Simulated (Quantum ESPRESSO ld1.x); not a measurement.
Isoelectronic series with 20 electrons, all held in the configuration [Ar] 3d2, which need not be the ground one along the series. Method: scalar-relativistic Kohn-Sham, LDA (Slater exchange, Perdew-Zunger correlation), spin-polarised, spherical densities, point nucleus; open shells are filled with parallel spins first; computed with ld1.x of Quantum ESPRESSO 7.5. Total energies (hartree) and mean radii <r> (bohr) (* marks an orbital that is empty in some or all of the ions):

| ion | E (hartree) | 3d down* | 3d up | 3p down | 3p up |
|---|---|---|---|---|---|
| Yb50+ | -11746.071 | 0.1779 | 0.1777 | 0.2007 | 0.2005 |
| Pt58+ | -14996.290 | 0.1558 | 0.1556 | 0.1754 | 0.1752 |
| Rn66+ | -18753.204 | 0.1384 | 0.1382 | 0.1553 | 0.1552 |
| Pu74+ | -23084.264 | 0.1243 | 0.1242 | 0.1389 | 0.1387 |
| No82+ | -28087.374 | 0.1127 | 0.1126 | 0.1251 | 0.1250 |

Time and hardware: 5 timed runs behind this needed 0.71 to 0.75 s of wall time each (median 0.72 s), on one thread of Intel Xeon at 2.6 GHz. The hosts were shared, so the times are rough.
